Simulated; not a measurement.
Results of a calculation; reference values are marked as such.
Po VI, configuration [Xe] 4f14 5d10 6s1 (the NIST ground configuration).

Level of theory: scalar-relativistic Kohn-Sham, PBEsol, spin-polarised, spherical densities, point nucleus; open shells are filled with parallel spins first (spin-orbit coupling, left out, can overturn this in heavy ions) (a radial shooting solver on a logarithmic mesh with Libxc functionals).

Energy parts (eV):
part                       energy
total                  -603590.36
kinetic                 687408.20
electron-nucleus      -1506745.97
Hartree                 226506.05
exchange-correlation    -10758.64

Orbitals (lengths in bohr, moments of r in powers of bohr):
[
 {"orbital": "1s up", "occ.": "1", "eigenvalue (eV)": "-93314.97", "<r^2>": "0.0003353"},
 {"orbital": "1s down", "occ.": "1", "eigenvalue (eV)": "-93314.92", "<r^2>": "0.0003353"},
 {"orbital": "2s up", "occ.": "1", "eigenvalue (eV)": "-16887.25", "<r^2>": "0.005072"},
 {"orbital": "2s down", "occ.": "1", "eigenvalue (eV)": "-16887.23", "<r^2>": "0.005072"},
 {"orbital": "2p up", "occ.": "3", "eigenvalue (eV)": "-14410.41", "<r^2>": "0.004360"},
 {"orbital": "2p down", "occ.": "3", "eigenvalue (eV)": "-14410.38", "<r^2>": "0.004360"},
 {"orbital": "3s up", "occ.": "1", "eigenvalue (eV)": "-4140.285", "<r^2>": "0.03258"},
 {"orbital": "3s down", "occ.": "1", "eigenvalue (eV)": "-4140.259", "<r^2>": "0.03258"},
 {"orbital": "3p up", "occ.": "3", "eigenvalue (eV)": "-3435.436", "<r^2>": "0.03397"},
 {"orbital": "3p down", "occ.": "3", "eigenvalue (eV)": "-3435.410", "<r^2>": "0.03397"},
 {"orbital": "3d up", "occ.": "5", "eigenvalue (eV)": "-2739.357", "<r^2>": "0.02815"},
 {"orbital": "3d down", "occ.": "5", "eigenvalue (eV)": "-2739.334", "<r^2>": "0.02815"},
 {"orbital": "4s up", "occ.": "1", "eigenvalue (eV)": "-1004.943", "<r^2>": "0.1545"},
 {"orbital": "4s down", "occ.": "1", "eigenvalue (eV)": "-1004.903", "<r^2>": "0.1545"},
 {"orbital": "4p up", "occ.": "3", "eigenvalue (eV)": "-774.0985", "<r^2>": "0.1776"},
 {"orbital": "4p down", "occ.": "3", "eigenvalue (eV)": "-774.0529", "<r^2>": "0.1776"},
 {"orbital": "4d up", "occ.": "5", "eigenvalue (eV)": "-514.0031", "<r^2>": "0.1979"},
 {"orbital": "4d down", "occ.": "5", "eigenvalue (eV)": "-513.9510", "<r^2>": "0.1979"},
 {"orbital": "4f up", "occ.": "7", "eigenvalue (eV)": "-228.4136", "<r^2>": "0.2188"},
 {"orbital": "4f down", "occ.": "7", "eigenvalue (eV)": "-228.3574", "<r^2>": "0.2188"},
 {"orbital": "5s up", "occ.": "1", "eigenvalue (eV)": "-226.7794", "<r^2>": "0.7311"},
 {"orbital": "5s down", "occ.": "1", "eigenvalue (eV)": "-226.6783", "<r^2>": "0.7304"},
 {"orbital": "5p up", "occ.": "3", "eigenvalue (eV)": "-160.8793", "<r^2>": "0.9488"},
 {"orbital": "5p down", "occ.": "3", "eigenvalue (eV)": "-160.7219", "<r^2>": "0.9456"},
 {"orbital": "5d up", "occ.": "5", "eigenvalue (eV)": "-87.3077", "<r^2>": "1.504"},
 {"orbital": "5d down", "occ.": "5", "eigenvalue (eV)": "-86.8754", "<r^2>": "1.486"},
 {"orbital": "6s up", "occ.": "1", "eigenvalue (eV)": "-66.2301", "<r^2>": "3.711"},
 {"orbital": "6s down", "occ.": "0", "eigenvalue (eV)": "-64.9583", "<r^2>": "3.710"}
]

The highest occupied level is 6s up at -66.230 eV. The density falls to 0.001 e/bohr^3 at r = 3.03 bohr.

Timing: the run behind this took 0.39 s of wall time on one thread (processor not recorded).
